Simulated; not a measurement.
Values are calculated unless marked as measured or tabulated.
Problem. The francium ion Fr10+, configuration [Xe] 4f14 5d9. Level of theory: scalar-relativistic Kohn-Sham, BLYP, spin-polarised, spherical densities, finite nucleus; open shells are filled with parallel spins first (spin-orbit coupling, left out, can overturn this in heavy ions); Fermi nuclear charge, rms radius 5.6951 fm (a radial shooting solver on a logarithmic mesh with Libxc functionals). Some entries of the table are withheld. Estimate them.

orbital  occ.  eigenvalue (hartree)  <r> (bohr)
1s up       1             -3728.749     0.01480
1s down     1             -3728.749     0.01480
2s up       1             -686.5836     0.06222
2s down     1             -686.5774     0.06222
2p up       3             -581.5164     0.05718
2p down     3             -581.5111     0.05718
3s up       1             -173.3509      0.1605
3s down     1             -173.3482      0.1605
3p up       3             -143.7232      0.1635
3p down     3             -143.7203      0.1635
3d up       5             -115.7180      0.1484
3d down     5             -115.7133      0.1484
4s up       1             -45.91492      0.3501
4s down     1             -45.90896      0.3501
4p up       3             -36.20747      0.3749
4p down     3             -36.20190      0.3749
4d up       5             -25.66996      0.3910
4d down     5             -25.66349      0.3909
4f up       7             -14.23098      0.3961
4f down     7             -14.22355      0.3959
5s up       1             -13.29269      0.7441
5s down     1             -13.26240      0.7436
5p up       3                   (1)      0.8341
5p down     3                   (2)      0.8337
5d up       5                   (3)      0.9815
5d down     4                   (4)      0.9820
6s up       0              -5.45588       1.508
6s down     0              -5.43491       1.512
6p up       0              -4.55747       1.709
6p down     0              -4.54196       1.713

Solution. 
(1) 5p up eigenvalue (hartree): -10.37666
(2) 5p down eigenvalue (hartree): -10.34183
(3) 5d up eigenvalue (hartree): -7.10448
(4) 5d down eigenvalue (hartree): -7.06809

Time and hardware: the run behind this needed 0.3 s of wall time on one thread (processor not recorded).
